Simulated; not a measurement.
Ba3+, 53 electrons, occupied as [Kr] 4d8 5s2 5p5 6p2 (not the ground configuration).

All-electron calculation, Dirac Kohn-Sham, BLYP, spin-unpolarised, spherical densities, point nucleus; open shells fill j = l - 1/2 first. Program: a radial shooting solver on a logarithmic mesh with Libxc functionals.

Energy parts (hartree):
| part | energy |
|---|---|
| total | -8130.1262 |
| kinetic | 8681.5439 |
| electron-nucleus | -19668.9060 |
| Hartree | 3053.6815 |
| exchange-correlation | -196.4456 |

Orbitals (lengths in bohr, moments of r in powers of bohr; r(90%) holds 90 % of the orbital's charge):
orbital  occ.  eigenvalue (hartree)  r(90%)   <1/r>
1s1/2       2             -1370.659  0.0461   60.71
2s1/2       2             -218.5421   0.170   14.25
2p1/2       2             -206.0034   0.151   14.24
2p3/2       4             -191.9693   0.159   12.99
3s1/2       2             -47.89316   0.428   5.124
3p1/2       2             -42.63539   0.423   5.036
3p3/2       4             -39.91871   0.440   4.727
3d3/2       4             -30.70206   0.414   4.590
3d5/2       6             -30.12222   0.419   4.511
4s1/2       2             -11.00755   0.957   2.130
4p1/2       2              -9.07792   0.998   2.030
4p3/2       4              -8.49076    1.03   1.931
4d3/2       4              -5.31979    1.15   1.724
4d5/2       4              -5.21632    1.16   1.700
5s1/2       2              -2.67304    2.13  0.8943
5p1/2       2              -2.09262    2.34  0.8122
5p3/2       3              -1.98363    2.43  0.7787
6p1/2       2              -0.74410    5.03  0.3618
6p3/2       0              -0.71985    5.17  0.3509

The highest occupied level is 6p1/2 at -20.248 eV. The density falls to 0.001 e/bohr^3 at r = 4.92 bohr.

Timing: the run behind this took 0.13 s of wall time on one thread (processor not recorded).
